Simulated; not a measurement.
Values are calculated unless marked as measured or tabulated.
Initial-state core-level shifts of neutral thorium when its valence configuration changes from [Rn] 6d2 7s2. Code: a radial shooting solver on a logarithmic mesh with Libxc functionals. Model: scalar-relativistic Kohn-Sham, LDA (Slater exchange, Perdew-Wang correlation), spin-unpolarised, spherical densities, finite nucleus; Fermi nuclear charge, rms radius 5.7848 fm. Shifts are changes of the shell-averaged eigenvalues in eV (positive: less bound); the change of the density at the nucleus, which sets a Mossbauer isomer shift, is in e/bohr^3, on a base of 5.703e+06.

| valence | 2s | 3p | 4p | 4d | density at nucleus |
|---|---|---|---|---|---|
| 6d3 7s1 | +1.050 | +1.041 | +1.033 | +1.034 | -149.4 |
| 5f1 6d3 | +5.471 | +5.764 | +5.694 | +5.693 | -341.7 |
| 5f0.5 6d2 7s1.5 | +2.671 | +2.837 | +2.796 | +2.795 | -121.5 |
| 6d2 7s1 7p1 | -1.338 | -1.342 | -1.343 | -1.343 | -125.5 |
| 6d1.5 7s2 7p0.5 | -1.291 | -1.287 | -1.282 | -1.282 | +22.5 |
| 5f0.5 6d1.5 7s2 | +2.181 | +2.353 | +2.316 | +2.314 | -48.8 |
| 5f1 6d2 7s1 | +4.924 | +5.231 | +5.162 | +5.160 | -224.7 |
| 6d2.5 7s1.5 | +0.549 | +0.544 | +0.540 | +0.540 | -77.2 |

Cost: 9 timed runs behind this needed 0.15 to 0.21 s of wall time each (median 0.16 s), on one thread (processor not recorded).
